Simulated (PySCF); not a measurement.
triplet silylene (H$_{2}$Si), triplet, at a GFN2-xTB geometry; HF/cc-pVDZ, IEF-PCM(water) in PySCF.

A correct input:

The PySCF input:
```python
from pyscf import gto, scf, solvent

mol = gto.Mole()
mol.atom = '''
    Si   -0.006391   -0.001951    0.085235
    H     0.045667    1.283842   -0.567511
    H     0.043812   -1.256535   -0.625785
'''
mol.basis = 'cc-pvdz'
mol.charge = 0
mol.spin = 2
mol.verbose = 4
mol.build()

mf = scf.UHF(mol)
mf = mf.PCM()
mf.with_solvent.method = 'IEF-PCM'
mf.with_solvent.eps = 78.3553
mf.kernel()
```

It converges to -290.01027 Eh.

Edit:
```diff
 mf = mf.PCM()
-mf.with_solvent.method = 'IEF-PCM'
+mf.with_solvent.method = 'IEFPCM-SMD'
 mf.with_solvent.eps = 78.3553
```

What does the program do after this edit?

The model's name is misspelt. The program stops before any SCF cycle: `RuntimeError: Unknown implicit solvent model: IEFPCM-SMD`.

Edit:
```diff
 mf = scf.UHF(mol)
-mf = mf.PCM()
-mf.with_solvent.method = 'IEF-PCM'
-mf.with_solvent.eps = 78.3553
+mf.PCM()
 mf.kernel()
```

Predict the outcome of the edited job.

mf.PCM() returns a new object, which wasn't kept. The run ends without an error, but with the wrong result: -290.00998 Eh against -290.01027 Eh for the correct input (0.185 kcal/mol).

Edit:
```diff
 mf.with_solvent.method = 'IEF-PCM'
-mf.with_solvent.eps = 78.3553
+mf.with_solvent.eps = 1.78
 mf.kernel()
```

What does the program do after this edit?

The optical dielectric constant of water was typed for the static one. The run ends without an error, but with the wrong result: -290.01008 Eh against -290.01027 Eh for the correct input (0.123 kcal/mol).
